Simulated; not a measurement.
All-electron atom: Zr+ in [Ar] 3d10 4s2 4p5 4d2 5s1 6s1 (not the ground configuration).

Calculated with a radial shooting solver on a logarithmic mesh with Libxc functionals: Dirac Kohn-Sham, PBE, spin-unpolarised, spherical densities, finite nucleus; open shells are shared between the two j in proportion to 2j + 1; Fermi nuclear charge, rms radius 4.2694 fm.

Energy parts (eV):
| part | energy |
|---|---|
| total | -97884.960 |
| kinetic | 101155.811 |
| electron-nucleus | -235606.645 |
| Hartree | 39654.149 |
| exchange-correlation | -3088.275 |

Orbitals (lengths in bohr, moments of r in powers of bohr; <r^-3> diverges for s and p1/2; r(90%) holds 90 % of the orbital's charge):
| orbital | occ. | eigenvalue (eV) | <r^-3> | <1/r> | r(90%) |
|---|---|---|---|---|---|
| 1s1/2 | 2 | -17834.99 | - | 41.26 | 0.0664 |
| 2s1/2 | 2 | -2485.901 | - | 9.342 | 0.251 |
| 2p1/2 | 2 | -2277.144 | - | 9.315 | 0.227 |
| 2p3/2 | 4 | -2191.273 | 2035 | 8.913 | 0.233 |
| 3s1/2 | 2 | -421.9298 | - | 3.161 | 0.678 |
| 3p1/2 | 2 | -344.1899 | - | 3.056 | 0.689 |
| 3p3/2 | 4 | -330.5118 | 328.1 | 2.960 | 0.705 |
| 3d3/2 | 4 | -193.4563 | 46.51 | 2.757 | 0.724 |
| 3d5/2 | 6 | -190.9560 | 44.54 | 2.732 | 0.729 |
| 4s1/2 | 2 | -70.1735 | - | 1.134 | 1.74 |
| 4p1/2 | 1.66667 | -48.9473 | - | 1.019 | 1.95 |
| 4p3/2 | 3.33333 | -47.0785 | 44.99 | 0.9928 | 1.99 |
| 4d3/2 | 0.8 | -16.8003 | 3.519 | 0.7072 | 2.91 |
| 4d5/2 | 1.2 | -16.6161 | 3.363 | 0.7017 | 2.93 |
| 5s1/2 | 1 | -13.7719 | - | 0.4200 | 4.47 |
| 6s1/2 | 1 | -4.8405 | - | 0.1838 | 9.66 |

The highest occupied level is 6s1/2 at -4.840 eV. Summed over all electrons, <r^2> = 90.47 bohr^2, which gives a Langevin (diamagnetic) susceptibility term of -71.7 x 10^-6 cm^3/mol. The density falls to 0.001 e/bohr^3 at r = 4.26 bohr. The electron density at the nucleus is 7.476e+04 e/bohr^3.

Time and hardware: the calculation behind this took 0.18 s of wall time on one thread (processor not recorded).
